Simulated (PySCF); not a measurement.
C2H8AlFO, singlet, at a GFN2-xTB geometry (such geometries of metal compounds can be far from the true shape), atoms displaced at random by about 0.03 Å a coordinate; PBE/6-31G, gradient by finite differences run with PySCF.

Here is a job for PySCF.
```python
from pyscf import gto, scf, dft

mol = gto.M(
    atom='''
Al    0.149521    0.194067    0.016860
F     1.093556   -0.666324   -1.127954
C     0.775663   -0.026363    1.939880
H     1.151221   -0.979706    2.180564
H    -0.089249    0.213215    2.639357
H     1.611629    0.719106    2.166875
C    -0.773365    1.806056   -0.631581
H    -1.621803    2.077056   -0.009933
H    -1.107411    1.652261   -1.739789
H    -0.147158    2.678775   -0.625255
O    -1.199092   -1.254334   -0.140855
H    -2.024988   -1.439668    0.201614
H    -0.794581   -1.886840   -0.798178
''',
    basis='6-31g',
    charge=0,
    spin=0,
    verbose=4,
)

mf = dft.RKS(mol)
mf.xc = 'pbe'
mf.conv_tol = 1e-11
mf.kernel()
scan, done = mf.as_scanner(), []
scan.scf_summary = {}
def energy(d):
    c = mol.atom_coords()
    c[8, 1] += d
    e = scan(mol.set_geom_(c, unit='Bohr', inplace=False))
    done.append(scan.converged)
    return e
h = 1e-4
fd = (energy(h) - energy(-h)) / (2 * h)
print('dE/dx =', fd)
```

It wrote (shortened):

```
PySCF version 2.14.0

[INPUT] verbose = 4
[INPUT] num. atoms = 13
[INPUT] num. electrons = 50
[INPUT] charge = 0
[INPUT] spin (= nelec alpha-beta = 2S) = 0
[INPUT] symmetry False subgroup None
[INPUT] Mole.unit = angstrom
[INPUT] Symbol           X                Y                Z      unit          X                Y                Z       unit  Magmom
[...]
nuclear repulsion = 238.543052944301
number of shells = 43
number of NR pGTOs = 166
number of NR cGTOs = 65
basis = 6-31g
ecp = {}

******** <class 'pyscf.dft.rks.RKS'> ********
method = RKS
initial guess = minao
damping factor = 0
level_shift factor = 0
DIIS = <class 'pyscf.scf.diis.CDIIS'>
diis_start_cycle = 1
diis_space = 8
diis_damp = 0
SCF conv_tol = 1e-11
SCF conv_tol_grad = None
SCF max_cycles = 50
direct_scf = True
direct_scf_tol = 1e-13
XC library pyscf.dft.libxc version 7.1.2
    S. Lehtola, C. Steigemann, M. J. T. Oliveira, and M. A. L. Marques,  SoftwareX 7, 1–5 (2018)
XC functionals = pbe
    J. P. Perdew, K. Burke, and M. Ernzerhof,  Phys. Rev. Lett. 77, 3865 (1996)
    J. P. Perdew, K. Burke, and M. Ernzerhof,  Phys. Rev. Lett. 78, 1396 (1997)
    J. P. Perdew, K. Burke, and M. Ernzerhof,  Phys. Rev. Lett. 77, 3865 (1996)
    J. P. Perdew, K. Burke, and M. Ernzerhof,  Phys. Rev. Lett. 78, 1396 (1997)
radial grids:
    Treutler-Ahlrichs [JCP 102, 346 (1995); DOI:10.1063/1.469408] (M4) radial grids

becke partition: Becke, JCP 88, 2547 (1988); DOI:10.1063/1.454033
pruning grids: <function nwchem_prune>
grids dens level: 3
symmetrized grids: False
atomic radii adjust function: <function treutler_atomic_radii_adjust>
small_rho_cutoff = 0
Set gradient conv threshold to 3.16228e-06
Initial guess from minao.
tot grids = 154224
init E= -498.044384984409
[...]
cycle= 1 E= -497.844924976658  delta_E= 0.199  |g|= 1.09  |ddm|= 2.89
[...]
cycle= 2 E= -497.223572275454  delta_E= 0.621  |g|= 2.09  |ddm|= 2.84
[...]
cycle= 3 E= -498.067762990173  delta_E= -0.844  |g|= 0.375  |ddm|= 2.14
[...]
cycle= 4 E= -498.096389127261  delta_E= -0.0286  |g|= 0.0648  |ddm|= 0.357
[...]
cycle= 5 E= -498.097161745844  delta_E= -0.000773  |g|= 0.0168  |ddm|= 0.0542
[...]
cycle= 6 E= -498.097221691518  delta_E= -5.99e-05  |g|= 0.00665  |ddm|= 0.0164
[...]
cycle= 7 E= -498.097230621107  delta_E= -8.93e-06  |g|= 0.00101  |ddm|= 0.00641
[...]
cycle= 8 E= -498.097230864686  delta_E= -2.44e-07  |g|= 9.41e-05  |ddm|= 0.00138
[...]
cycle= 9 E= -498.097230867013  delta_E= -2.33e-09  |g|= 7.38e-06  |ddm|= 0.00013
[...]
[...]
converged SCF energy = -498.097230867031
converged SCF energy = -498.097231352029
[...]
   8 H     -1.621803000000   2.077056000000  -0.009933000000 AA   -3.064763497998   3.925066985385  -0.018770649595 Bohr
   9 H     -1.107411000000   1.652208082279  -1.739789000000 AA   -2.092703497331   3.122220776300  -3.287724724531 Bohr
  10 H     -0.147158000000   2.678775000000  -0.625255000000 AA   -0.278088317039   5.062151099332  -1.181560708015 Bohr
  11 O     -1.199092000000  -1.254334000000  -0.140855000000 AA   -2.265955478157  -2.370347728730  -0.266177373276 Bohr
  12 H     -2.024988000000  -1.439668000000   0.201614000000 AA   -3.826672725531  -2.720578230300   0.380995242878 Bohr
  13 H     -0.794581000000  -1.886840000000  -0.798178000000 AA   -1.501540473783  -3.565610840874  -1.508337818653 Bohr

******** <class 'pyscf.scf.hf.RKS_Scanner'> ********
method = RKS_Scanner
initial guess = minao
damping factor = 0
level_shift factor = 0
DIIS = <class 'pyscf.scf.diis.CDIIS'>
diis_start_cycle = 1
diis_space = 8
diis_damp = 0
SCF conv_tol = 1e-11
SCF conv_tol_grad = None
SCF max_cycles = 50
direct_scf = True
direct_scf_tol = 1e-13
XC library pyscf.dft.libxc version 7.1.2
    S. Lehtola, C. Steigemann, M. J. T. Oliveira, and M. A. L. Marques,  SoftwareX 7, 1–5 (2018)
XC functionals = pbe
    J. P. Perdew, K. Burke, and M. Ernzerhof,  Phys. Rev. Lett. 77, 3865 (1996)
    J. P. Perdew, K. Burke, and M. Ernzerhof,  Phys. Rev. Lett. 78, 1396 (1997)
    J. P. Perdew, K. Burke, and M. Ernzerhof,  Phys. Rev. Lett. 77, 3865 (1996)
    J. P. Perdew, K. Burke, and M. Ernzerhof,  Phys. Rev. Lett. 78, 1396 (1997)
radial grids:
    Treutler-Ahlrichs [JCP 102, 346 (1995); DOI:10.1063/1.469408] (M4) radial grids

becke partition: Becke, JCP 88, 2547 (1988); DOI:10.1063/1.454033
pruning grids: <function nwchem_prune>
grids dens level: 3
symmetrized grids: False
atomic radii adjust function: <function treutler_atomic_radii_adjust>
small_rho_cutoff = 0
Set gradient conv threshold to 3.16228e-06
tot grids = 154224
init E= -498.097228614671
[...]
cycle= 1 E= -498.097230381511  delta_E= -1.77e-06  |g|= 4.3e-06  |ddm|= 6.07e-05
[...]
cycle= 2 E= -498.097230381517  delta_E= -6.03e-12  |g|= 3.94e-06  |ddm|= 1.41e-05
[...]
cycle= 3 E= -498.09723038152  delta_E= -2.96e-12  |g|= 2.15e-06  |ddm|= 5.62e-06
[...]
Extra cycle  E= -498.097230381517  delta_E= 2.73e-12  |g|= 4.26e-06  |ddm|= 5.42e-06
converged SCF energy = -498.097230381517
dE/dx = -0.0048525583906666725
```
